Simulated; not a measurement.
Isoelectronic series with 51 electrons, each ion in its NIST ground configuration. All-electron calculation, Dirac Kohn-Sham, PBEsol, spin-unpolarised, spherical densities, finite nucleus; open shells fill j = l - 1/2 first; Fermi nuclear charge, rms radius of each element as measured or else 0.836 A^(1/3) + 0.57 fm. Program: a radial shooting solver on a logarithmic mesh with Libxc functionals. Total energies (hartree) and orbital eigenvalues (hartree) (* marks an orbital that is empty in some or all of the ions):

| ion | configuration | E (hartree) | 5p3/2* | 5p1/2* | 5s1/2* |
|---|---|---|---|---|---|
| Sb | [Kr] 4d10 5s2 5p3 | -6480.51239 | -0.16637 | -0.18879 | -0.46651 |
| Pr8+ | [Kr] 4d10 4f1 5s2 5p2 | -9222.9981 | -4.27066 | -4.43445 | -5.13252 |
| Ho16+ | [Kr] 4d10 4f5 | -12537.2568 | -10.84507 | -11.28071 | -12.36874 |
| Re24+ | [Kr] 4d10 4f5 | -16461.8741 | -20.57335 | -21.55491 | -23.09928 |
| Bi32+ | [Kr] 4d10 4f5 | -21042.4916 | -33.06767 | -34.98273 | -37.01360 |
| Pa40+ | [Kr] 4d10 4f5 | -26346.9211 | -48.33250 | -51.75821 | -54.31115 |
| Es48+ | [Kr] 4d10 4f5 | -32470.6642 | -66.40257 | -72.19384 | -75.30530 |

Time and hardware: 7 timed runs behind this took 0.1 to 0.12 s of wall time each (median 0.1 s), on one thread (processor not recorded).
